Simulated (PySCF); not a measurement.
From one molecule to another.

First species: C6H12F2OSi.
Z-matrix (Å and degrees, GFN2-xTB geometry), rows numbered from 1:
```
C 
O   1  1.3979
Si  2  1.6123  1  128.64
C   3  1.9100  2  102.90  1   175.63
F   4  1.4046  3  107.11  2   -68.64
C   4  1.5307  3  116.09  2    51.21
C   6  1.5249  4  104.40  3   155.30
C   7  1.5266  6  102.75  4   -39.89
F   8  1.3787  7  111.60  6   155.76
C   4  1.5329  3  113.25  2   173.17
H   1  1.0920  2  110.74  3    58.93
H   1  1.0901  2  107.97  3   178.73
H   1  1.0915  2  110.68  3   -61.56
H   3  1.4683  2  111.59  1   -67.42
H   3  1.4626  2  113.22  1    57.31
H   6  1.0879  4  110.65  3   -82.85
H   6  1.0907  4  109.47  3    37.05
H   7  1.0884  6  113.40  4  -161.80
H   7  1.0912  6  110.32  4    75.60
H   8  1.0969  7  111.74  6   -86.26
H  10  1.0880  4  111.82  3   -12.57
H  10  1.0907  4  109.25  3   107.12
```

Second species: C5H6O2S2.
Numbering: `[CH3:1][S:2](=[O:3])(=[O:4])[c:5]1[cH:6][cH:7][cH:8][s:9]1` (hydrogens: H10, H11, H12 on C1; H13 on C6; H14 on C7; H15 on C8)

Structure used (GFN2-xTB), in Å, numbered top down from 1:
```xyz
15
C5H6O2S2 angstrom
C     -2.2454    0.8115    0.5431
S     -1.5365   -0.6071   -0.3357
O     -2.0096   -0.5931   -1.6903
O     -1.7370   -1.7912    0.4495
C      0.2036   -0.2514   -0.3366
C      1.1939   -0.9632    0.2645
C      2.4668   -0.3891    0.0558
C      2.4080    0.7420   -0.6961
S      0.8016    1.1259   -1.1744
H     -2.0192    1.7072   -0.0208
H     -3.3160    0.6602    0.6006
H     -1.8111    0.8417    1.5339
H      1.0010   -1.8590    0.8249
H      3.3789   -0.8008    0.4473
H      3.2166    1.3745   -1.0047
```

Levels: PBE0/pcSseg-1 for HOMO energy, LUMO energy and HOMO–LUMO gap. Geometries: GFN2-xTB. All species are isolated and taken at one optimised geometry, non-relativistic unless stated; the electronic structure was computed with PySCF and density fitting.

The conformers computed, where there is a choice (atom-mapped SMILES and torsion angles):
- `[CH3:1][S:2](=[O:3])(=[O:4])[c:5]1[cH:6][cH:7][cH:8][s:9]1`: C1–S2–C5–C6 116°

The conformers of `CO[SiH2][C@@]1(F)CC[C@H](F)C1` aren't listed.

Values for the first species:

* HOMO energy: -7.97 eV
* LUMO energy: 0.48 eV
* HOMO–LUMO gap: 8.45 eV

Problem. Estimate the same properties for the second species, and the change in each.

Solution. 
```tsv
property	first	second	second less first
HOMO energy	-7.97 eV	-7.70 eV	+0.27 eV
LUMO energy	0.48 eV	-1.48 eV	-1.96 eV
HOMO–LUMO gap	8.45 eV	6.22 eV	-2.23 eV
```

Of two timed runs behind this (PBE0/pcSseg-1 NMR shielding; inputs of 15 to 22 atoms), the shorter took 41 s of wall time and the longer 3.1 min, on one thread of Intel Xeon at 2.5 GHz (where recorded). Some hosts were shared with other jobs, which can slow a run.
